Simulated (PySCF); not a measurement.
Several molecules and their computed UV-vis stick spectra, shuffled. Computed with PySCF 2.14.0, density-fitted response routines, TDDFT CAM-B3LYP/def2-SVPD, vertical, gas phase, core orbitals frozen in the response. Geometries: PBE0-D3(BJ)/def2-SVP; one conformer of each isolated species. Triplets are in the Tamm–Dancoff approximation. Relativistic effects are left out although some hold elements past zinc.

A. `CC[Si](N=C=O)(CC)CC` (SiEt3(NCO))
B. Cu(PH3)Ph, `[PH3]->[Cu][c]1ccccc1`
C. `C=[CH][GeH2][CH]=C` (Ge(vinyl)2H2)

Lowest singlet levels (six at most, fewer where fewer were computed) with oscillator strengths:

1. 4.44 eV (f 0.057 summed over 2 states); 4.91 eV (f 0.000); 4.97 eV (f 0.103); 5.13 eV (f 0.164); 5.18 eV (f 0.000); 5.41 eV (f 0.001); T1 3.94 eV
2. 6.44 eV (f 0.059); 6.66 eV (f 0.003); 7.16 eV (f 0.809); 7.33 eV (f 0.019); 7.48 eV (f 0.020); 7.53 eV (f 0.026); T1 4.26 eV
3. 7.36 eV (f 0.001); 7.38 eV (f 0.010 summed over 2 states); 7.55 eV (f 0.012 summed over 2 states); 7.84 eV (f 0.012 summed over 2 states); 8.05 eV (f 0.040); 8.27 eV (f 0.035) [of 10 roots; the last level is left out, as the window may have cut its degenerate partner]; T1 6.64 eV

Question: Match each spectrum to its molecule.

Answer: 1 = B, 2 = C, 3 = A.
- A: S1 at 7.36 eV, HOMO-1/HOMO→LUMO (≥18%), HOMO-1/HOMO→LUMO+5 (≥9%), HOMO-1/HOMO→LUMO+4 (≥8%); Löwdin shares by element: HOMO (one of a set within 0.03 eV) carbon 20% or more, nitrogen 16%, silicon 13%, oxygen 11% (atoms not listed hold the other 39%); LUMO carbon 31% or more, silicon 9% (atoms not listed hold the other 60%); HOMO -9.21 and LUMO 0.97 eV.
- B: S1 at 4.44 eV, HOMO-1→LUMO (88%); for S1 the Löwdin share of copper is 33% in HOMO-1 and 34% in LUMO; HOMO -7.32 and LUMO 0.09 eV.
- C: S1 at 6.44 eV, HOMO→LUMO (42%), HOMO-2→LUMO (36%), HOMO-3→LUMO+1 (10%); Löwdin shares by element: HOMO carbon 78% (atoms not listed hold the other 22%); LUMO carbon 71% (atoms not listed hold the other 29%); HOMO -9.07 and LUMO 0.59 eV.

A slash joins orbitals within 0.01 eV of each other, whose weights are summed (≥ marks a lower bound).

Timing: 3 timed runs behind this (TDDFT CAM-B3LYP/def2-SVPD; inputs of 13 to 25 atoms) took 36 s to 2.5 min of wall time each, on one thread of Arm Neoverse V2. The hosts were shared with other jobs.
